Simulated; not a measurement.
`[NH2][GaH][Br]` + `N=C(O)F` → `[OH][GaH][Br]` + `N=C(N)F`  (formal exchange of groups at a Ga–N bond)

Program: an electronic-structure code. Geometries: PBE0-D4/def2-TZVP. ΔE: electronic, gas phase. CBS: MP2 limit from def2 TZ/QZ plus the TZ coupled-cluster correction, frozen cores. Functionals use def2-TZVPP. For Br, Ga outer-core shells are correlated without core-valence functions, which leaves a few kJ/mol of doubt a bond. Scalar relativity is left out up to krypton. One conformer a species, not always the lowest.

`[NH2][GaH][Br]`:

```xyz
6

N    -0.963   -0.350   -0.096
Ga    0.621    0.489    0.067
Br    2.414   -0.932    0.211
H    -1.847    0.122   -0.171
H    -1.052   -1.352   -0.121
H     0.827    2.022    0.112
```

`N=C(O)F`:

Cartesian coordinates in Å:
```
N 0.362 -0.582 0.818
C -0.219 0.090 -0.060
O 0.350 0.601 -1.139
F -1.505 0.411 -0.070
H -0.270 -0.872 1.555
H 1.282 0.352 -1.104
```

`[OH][GaH][Br]`:

Z-matrix (Å, degrees):
```
Ga
O 1 1.773
Br 1 2.291 2 115.4
H 1 1.543 2 121.9 3 180.0
H 2 0.960 1 113.6 3 -0.0
```

`N=C(N)F`:

Z-matrix (Å, degrees):
```
C
N 1 1.356
F 1 1.350 2 109.8
N 1 1.252 2 126.2 3 178.1
H 2 1.004 1 117.5 3 23.3
H 2 1.005 1 115.5 3 168.2
H 4 1.013 1 111.7 2 -175.8
```

```tsv
level	ΔE (eV)
LDA (SPW92)	-0.30
CAM-B3LYP-D4	-0.33
r2SCAN0	-0.32
HF/def2-QZVPP	-0.30
```

Task: What does CCSD(T)/CBS give? (An estimate is asked.)

Result: the program gave: -0.30 eV. The listed levels differ from it by 0.00, -0.03, -0.02, 0.00 eV.

Task: What do rigid-rotor, harmonic-oscillator terms from PBE0-D4/def2-TZVP frequencies (298.15 K, 1 bar) make of the CCSD(T)/CBS value? (Best estimate.)

Result: the program gave: ΔZPE = 0.00 eV, ΔH = -0.29 eV, ΔS = -3 J/(mol·K), ΔG = -0.29 eV.

Largest T1 diagnostic among the species: 0.013.

At CCSD(T), def2-SVP lies +0.04 eV from the extrapolated value and def2-TZVPP −0.00 eV. From BLYP to BHLYP (50 % exact exchange), in def2-TZVPP and without D4, ΔE moves by +0.06 eV. Leaving LDA and LC-ωPBE aside and taking each functional with its dispersion term where it has one, the values, not all of them listed here, spread over 0.08 eV, from BLYP-D4 to PBE-QIDH. LDA lies +0.05 eV from PBE without D4.

CCSD(T)/CBS has its own doubt, a few kJ/mol and more with outer-core shells, so smaller differences from it don't rank the levels.

Wall-clock times of runs on species here (5 to 7 atoms): LC-wPBE/def2-TZVPP single point (3 runs), 1.2 to 3.3 s each; PBE0-D4/def2-TZVPP single point (4 runs), 1.2 to 4.9 s each; B3LYP-D4/def2-TZVPP single point (4 runs), 1.7 to 5.5 s each; CCSD(T)/def2-SVP single point (4 runs), 1.9 to 7 s each; PBE0-D4/def2-TZVP relaxation (4 runs), 15 to 43 s each; PBE0-D4/def2-TZVP vibrational analysis (4 runs), 36 s to 2 min each. They ran on 2 threads of Arm Neoverse V1 or Arm Neoverse V2 (where recorded). Some hosts were shared, and the program was a development build.
